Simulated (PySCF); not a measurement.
# Nonlinear optical response: `O=C/C=C(C=O)/C=C\C=C\[O-]`, [C8H7O3]-, charge -1

Molfile (atoms numbered from 1):
```
C8H7O3
     RDKit          3D

 18 17  0  0  0  0  0  0  0  0999 V2000
    3.6763   -1.5848    4.2633 O   0  0  0  0  0  0  0  0  0  0  0  0
    2.7837   -1.6250    3.4194 C   0  0  0  0  0  0  0  0  0  0  0  0
    2.2346   -0.4678    2.7730 C   0  0  0  0  0  0  0  0  0  0  0  0
    1.2174   -0.4087    1.8229 C   0  0  0  0  0  0  0  0  0  0  0  0
    0.5244   -1.6550    1.3838 C   0  0  0  0  0  0  0  0  0  0  0  0
    1.0256   -2.7433    1.2228 O   0  0  0  0  0  0  0  0  0  0  0  0
    0.6968    0.8208    1.3475 C   0  0  0  0  0  0  0  0  0  0  0  0
   -0.1975    1.0515    0.2938 C   0  0  0  0  0  0  0  0  0  0  0  0
   -0.7014    0.2317   -0.7070 C   0  0  0  0  0  0  0  0  0  0  0  0
   -1.6621    0.7384   -1.6380 C   0  0  0  0  0  0  0  0  0  0  0  0
   -2.1872    0.1456   -2.5719 O   0  0  0  0  0  0  0  0  0  0  0  0
    2.3529   -2.6065    3.1102 H   0  0  0  0  0  0  0  0  0  0  0  0
    2.6596    0.4835    3.1160 H   0  0  0  0  0  0  0  0  0  0  0  0
   -0.5746   -1.5126    1.2304 H   0  0  0  0  0  0  0  0  0  0  0  0
    1.0675    1.7132    1.8635 H   0  0  0  0  0  0  0  0  0  0  0  0
   -0.5568    2.0906    0.2328 H   0  0  0  0  0  0  0  0  0  0  0  0
   -0.3576   -0.7944   -0.8652 H   0  0  0  0  0  0  0  0  0  0  0  0
   -1.9286    1.8209   -1.4442 H   0  0  0  0  0  0  0  0  0  0  0  0
  1  2  2  0
  2  3  1  0
  3  4  2  0
  4  5  1  0
  5  6  2  0
  4  7  1  0
  7  8  2  0
  8  9  1  0
  9 10  2  0
 10 11  1  0
  2 12  1  0
  3 13  1  0
  5 14  1  0
  7 15  1  0
  8 16  1  0
  9 17  1  0
 10 18  1  0
M  CHG  1  11  -1
M  END
```

Computed, not measured: PySCF, quadratic response CAM-B3LYP/aug-cc-pVDZ first hyperpolarisability, Taylor convention, gas phase. Geometry: PBE0-D3(BJ)/def2-SVP.

For a gas-phase anion, states above the detachment energy (about 2.7 eV, taken as minus the energy of the highest occupied orbital) lie in the continuum and depend on the basis.

**Question.** What is the first hyperpolarisability, and how does it disperse?

**Answer.** In 10⁻³⁰ esu, Taylor convention; the vector part is βᵢ = ⅓ Σⱼ (βᵢⱼⱼ + βⱼᵢⱼ + βⱼⱼᵢ):
| process | λ (nm) | β vector norm | β HRS | depolarisation ratio |
| --- | --- | --- | --- | --- |
| static β(0;0,0) | ∞ | 6.83 | 4.61 | 2.20 |
| second harmonic β(−2ω;ω,ω) | 1907 | 11.82 | 6.81 | 2.65 |
| Pockels β(−ω;ω,0) | 1907 | 8.12 | – | – |
| second harmonic β(−2ω;ω,ω) | 1064 | 75.65 | 36.45 | 3.04 |
| Pockels β(−ω;ω,0) | 1064 | 12.31 | – | – |

**Question.** Which lowest excitations and polarisabilities go with it?

**Answer.** S1 2.64 eV (f = 0.443); S2 3.47 eV (f = 0.023); S3 3.50 eV (f = 0.001); isotropic α 178.6 au static, 182.8 au at 1907 nm, 194.0 au at 1064 nm, 198.7 au at 953.5 nm, 365.8 au at 532 nm.

Time and hardware: the PySCF run behind this (18 atoms in its input) took 87 s (wall time) on one thread of AMD EPYC 9R14, with a peak memory of 1.5 GiB. The host was shared with other jobs.
